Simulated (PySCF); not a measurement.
Geometry (Å), atoms numbered from 1 in this order:
```xyz
25

C    -0.7183   -1.6479   -0.1461
B     0.4310   -0.8342   -0.8349
C     0.0071    0.4562   -1.6174
C    -0.3370    1.3523   -0.3814
C    -1.4628    0.7084    0.4382
C    -1.0249   -0.6442    1.0147
C     0.2239   -0.4500    1.8843
C     1.3668    0.1823    1.0797
C     1.8022   -0.7768   -0.0778
C     0.9045    1.5266    0.5027
H    -1.6260   -1.7896   -0.7535
H    -0.4195   -2.6177    0.2817
H     0.8061    0.9371   -2.2032
H    -0.8874    0.3518   -2.2512
H    -0.6698    2.3423   -0.7375
H    -2.3581    0.5760   -0.1922
H    -1.7516    1.3838    1.2614
H    -1.8393   -1.0528    1.6372
H    -0.0224    0.1959    2.7443
H     0.5477   -1.4195    2.2984
H     2.2285    0.3523    1.7476
H     2.6320   -0.3177   -0.6375
H     2.1451   -1.7314    0.3510
H     1.7201    1.9850   -0.0812
H     0.6752    2.2223    1.3278
```

- σ from GIAO-CAM-B3LYP/pcSseg-1
- geometry: PBE0-D3(BJ)/def2-SVP
- run in PySCF 2.14.0 with density-fitted response routines
- relativity neglected, no solvent, one computed conformer, averaged over atoms made equivalent by symmetry, fast rotation or ring inversion

Problem. List the cross peaks expected in HSQC, COSY and HMBC spectra.

Solution. 

HSQC (one-bond C–H):
```csv
δH,δC
2.52 (H15/H18/H21),47.2 (C4/C6/C8)
1.62 (H11/H12/H13/H14/H22/H23),41.4 (C1/C3/C9)
1.46 (H16/H20/H24),41.1 (C5/C7/C10)
1.32 (H17/H19/H25),41.1 (C5/C7/C10)
```

COSY cross peaks (H two or three bonds apart, from the bond graph; peaks can be absent where the dihedral angle is near 90°):
```csv
δH,δH
2.52 (H15/H18/H21),1.62 (H11/H12/H13/H14/H22/H23)
2.52 (H15/H18/H21),1.46 (H16/H20/H24)
2.52 (H15/H18/H21),1.32 (H17/H19/H25)
1.46 (H16/H20/H24),1.32 (H17/H19/H25)
```

HMBC (two and three bonds, from the bond graph):
```csv
δH,δC
2.52 (H15/H18/H21),"47.2 (C4/C6/C8), 41.4 (C1/C3/C9), 41.1 (C5/C7/C10)"
1.62 (H11/H12/H13/H14/H22/H23),"47.2 (C4/C6/C8), 41.4 (C1/C3/C9), 41.1 (C5/C7/C10)"
1.46 (H16/H20/H24),"47.2 (C4/C6/C8), 41.4 (C1/C3/C9), 41.1 (C5/C7/C10)"
1.32 (H17/H19/H25),"47.2 (C4/C6/C8), 41.4 (C1/C3/C9), 41.1 (C5/C7/C10)"
```

Shifts are taken against calculated references (same method and geometry level): $^{1}$H and $^{13}$C vs TMS.

Short H···H contacts in this conformer between protons four or more bonds apart (candidates for NOE cross peaks, intensity ∝ r⁻⁶): H13···H24 2.54 Å, H20···H23 2.54 Å.

A carbon bonded to boron is broadened by the quadrupolar boron nucleus and is often missing from a measured spectrum. Shifts are as computed, not scaled to solution data. Of 1211 compounds with measured shifts, 218 miss one by over three times the rms of a fit or turn the order of signals round; such compounds aren't used in these exercises.

Time and hardware: the CAM-B3LYP/pcSseg-1 NMR shielding run behind this (25 atoms in its input) took 87 s on one thread of Arm Neoverse V1, with a peak memory of 1.4 GiB. The host was shared with other jobs.
